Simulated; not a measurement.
Problem. These are the eigenvalues of the occupied orbitals of an atom or ion with whole-number occupations (eV). Calculated with a radial shooting solver on a logarithmic mesh with Libxc functionals: Dirac Kohn-Sham, BLYP, spin-unpolarised, spherical densities, finite nucleus; Fermi nuclear charge, rms radius of each element as measured or else 0.836 A^(1/3) + 0.57 fm.

orbital  eigenvalue
1s1/2     -132438.6
2s1/2     -25835.24
2p1/2     -25017.33
2p3/2     -20019.38
3s1/2     -7161.296
3p1/2     -6781.230
3p3/2     -5611.462
3d3/2     -5009.233
3d5/2     -4779.077
4s1/2     -2388.947
4p1/2     -2213.173
4p3/2     -1896.179
4d3/2     -1616.719
4d5/2     -1559.005
4f5/2     -1191.749
4f7/2     -1175.754
5s1/2     -1036.308
5p1/2     -961.4294
5p3/2     -867.5560
5d3/2     -751.6090

Which element is it, and in what charge state? The configuration may be excited. Open shells, if any, fill j = l - 1/2 first.

Solution. Z = 97, berkelium, charge +27: Bk27+ in [Xe] 4f14 5d2. The list shows which subshells hold electrons but not how many an open one holds; the 1s level, -4867 hartree, gives Z - s = 98.7 by -(Z - s)^2/2, which with screening and relativity narrows Z to a few neighbours, and the depths of the outer levels then fix element, charge and occupations together.

The run behind this took 0.15 s on one thread (processor not recorded).
